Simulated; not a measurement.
All-electron atom: Pb3+ in [Xe] 4f14 5d10 7s1 (not the ground configuration). Calculated with a radial shooting solver on a logarithmic mesh with Libxc functionals: scalar-relativistic Kohn-Sham, B86b exchange with PBE correlation, spin-polarised, spherical densities, point nucleus; open shells are filled with parallel spins first (spin-orbit coupling, left out, can overturn this in heavy ions).

Normalised radial functions P(r) = r R(r), r in bohr:

r	5p up	5d up
0.002174	0.0104	0.0001
0.003485	0.0223	0.0003
0.005588	0.0468	0.0011
0.00903	0.0951	0.0039
0.01448	0.1756	0.0130
0.02321	0.2771	0.0401
0.03721	0.3172	0.1085
0.06013	0.1200	0.2382
0.0964	-0.3144	0.3445
0.1546	-0.3668	0.1676
0.2478	0.3998	-0.3466
0.4004	0.4658	-0.4093
0.642	-0.7974	0.4211
1.029	-1.1167	1.0021
1.65	-0.3944	0.6800
2.667	-0.0354	0.1780
4.275	-0.0005	0.0147
6.854	0.0000	0.0002
10.99	0.0000	0.0000

5p up: eigenvalue -119.88 eV, 3 radial nodes at r = 0.0693, 0.200, 0.485 bohr, <r> = 0.975 bohr, 90 % of the charge inside 1.40 bohr. 5d up: eigenvalue -54.578 eV, 2 radial nodes at r = 0.183, 0.522 bohr, <r> = 1.26 bohr, 90 % of the charge inside 1.89 bohr.

The run behind this took 0.46 s of wall time on one thread (processor not recorded).
